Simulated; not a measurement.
The same redistribution along the group F, Cl, Br.

Program: an electronic-structure code. Geometries: PBE0-D4/def2-TZVP. ΔE: electronic, gas phase. CCSD(T)/CBS adds triple-zeta CCSD(T) − MP2 to the extrapolated MP2 energy (def2 sets, frozen cores). DFT in def2-TZVPP. def2 core potentials past Kr. For Br, Cd, In outer-core shells are correlated without core-valence functions, which leaves a few kJ/mol of doubt a bond. Scalar relativity is left out up to krypton. Each species was taken in one conformer, which may not be the lowest.

| reaction | CCSD(T)/CBS(def2) (kJ/mol) |
| --- | --- |
| `[OH][In]([OH])[F]` + `C[CH2][Cd][CH3]` → `C[CH2][In]([OH])[OH]` + `[CH3][Cd][F]` | ? |
| `[OH][In]([OH])[Cl]` + `C[CH2][Cd][CH3]` → `C[CH2][In]([OH])[OH]` + `[CH3][Cd][Cl]` | -50 |
| `[OH][In]([OH])[Br]` + `C[CH2][Cd][CH3]` → `C[CH2][In]([OH])[OH]` + `[CH3][Cd][Br]` | -51 |

Fill in the missing values. (Best estimate.)

The calculation gave: `[OH][In]([OH])[F]` + `C[CH2][Cd][CH3]` → `C[CH2][In]([OH])[OH]` + `[CH3][Cd][F]`: -30.4 kJ/mol.

Largest T1 diagnostic: 0.017, for `[OH][In]([OH])[F]`.

Wall times of runs on species here (6 to 12 atoms): PBE0-D4/def2-TZVPP single point (8 runs), 0.9 to 4.3 s each; PBE0-D4/def2-TZVP vibrational analysis (6 runs), 24 s to 3.6 min each. They ran on 2 to 4 threads of AMD EPYC 7R13 or Arm Neoverse V1 (where recorded). Some hosts were shared, and the program was a development build.
